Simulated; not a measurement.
Question: Isoelectronic series with 49 electrons, all held in the configuration [Kr] 4d10 5s2 5p1, which need not be the ground one along the series. All-electron calculation, scalar-relativistic Kohn-Sham, r2SCAN, spin-unpolarised, spherical densities, finite nucleus; meta-GGA in the generalised Kohn-Sham scheme; Fermi nuclear charge, rms radius of each element as measured or else 0.836 A^(1/3) + 0.57 fm. Program: a radial shooting solver on a logarithmic mesh with Libxc functionals. Total energies (hartree) and orbital eigenvalues (hartree):

ion    E (hartree)         5p         5s         4d         4p
In     -5882.29981   -0.09107   -0.31093   -0.70756   -2.95787
Xe5+   -7442.04431   -2.16843   -2.72112   -4.45219   -7.55524
Pr10+   -9212.1408   -5.55138   -6.44911  -10.11062  -14.13223
Gd15+  -11198.5200  -10.07882  -11.36996  -17.47699  -22.48814
Tm20+  -13408.9628  -15.71457  -17.47039  -26.49644  -32.58516
W25+   -15852.7085  -22.45062  -24.76701  -37.14847  -44.42364
Au30+  -18541.0061  -30.29097  -33.29369  -49.42647  -58.02050
Po35+  -21487.0916  -39.24649  -43.09810  -63.33104  -73.40265
Ac40+  -24707.1229  -49.33278  -54.24251  -78.86714  -90.60425
Pu45+  -28219.9504  -60.56926  -66.80425  -96.04282  -109.6658
Es50+  -32051.6404  -72.97831  -80.88616  -114.8676  -130.6329
Rf55+  -36229.6119  -86.58596  -96.60774  -135.3536  -153.5579
Mt60+  -40792.7135  -101.4208  -114.1289  -157.5133  -178.4976

Estimate the row of Fl65+.

Answer: E (hartree) -45787.8673; 5p -117.5147; 5s -133.6470; 4d -181.3607; 4p -205.5154.

Timing: 14 timed runs behind this took 0.1 to 0.11 s of wall time each (median 0.1 s), on one thread (processor not recorded).
